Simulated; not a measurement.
## Reading a saddle point

A first-order saddle point of AlNH4Cl2, singlet, PBE0-D4/def2-TZVP, with one imaginary mode of 1229i cm⁻¹:

```xyz
8
angstrom
Al -0.6633 -0.1460 0.4768
H -0.1527 1.5591 0.3926
Cl -2.5276 -0.3172 -0.4555
Cl -0.3430 -0.8292 2.4274
H 0.4836 1.0358 -0.1826
N 0.8091 -0.2587 -0.6591
H 0.7012 -0.4057 -1.6540
H 1.6928 -0.6379 -0.3456
```

Basis: def2-TZVPP and def2-QZVPP; cores frozen in the correlated methods. Extrapolation: Hartree–Fock as exp(−7.88 √X), correlation as X^−2.97.

Which contacts change along the imaginary mode, and what lies on either side? (Judge from chemistry; the calculation decides.)

By the calculation: The step is AlHCl₂ ([Cl][AlH][Cl]) + NH₃ → AlNH₂Cl₂ ([NH2][Al]([Cl])[Cl]) + H₂, with the molecules in contact on both sides. Shortening one way: Al1–N6, H2–H5; lengthening the same way: Al1–H2, H5–N6.
```csv
pair,one side (Å),saddle (Å),other side (Å)
Al1–N6,2.03,1.86,1.75
H2–H5,2.89,1.00,0.75
Al1–H2,1.58,1.78,2.46
H5–N6,1.02,1.42,2.85
```

Which side is lower, and how far does the saddle lie above each? (To be estimated.)

By the calculation: The side with Al1–H2, H5–N6 short is lower by 0.697 eV; the saddle lies 1.603 eV above it and 0.906 eV above the other (CCSD(T) at an estimated basis limit (MP2 extrapolated from triple and quadruple zeta, plus CCSD(T) − MP2 in triple zeta); electronic energies).

No T1 diagnostic of these runs exceeds 0.010. The start structure is not quite a true minimum (one mode of 75i cm⁻¹).

The step is the kind of exchange with an N–H group that builds nitride films in atomic layer and chemical vapour deposition.

Labels in which every atom is bracketed show which atoms are joined, not bond orders.

For scale, one of the runs: CCSD(T)/def2-TZVPP, 213 basis functions, launched by `dft run in.yaml --threads 4 --pin off --events-out ev --progress --plain --max-ram 9574MiB`. Time: 51 s of wall clock on 4 CPU threads of an Arm Neoverse V1; the host was shared. Peak host memory: 2.7 GiB.
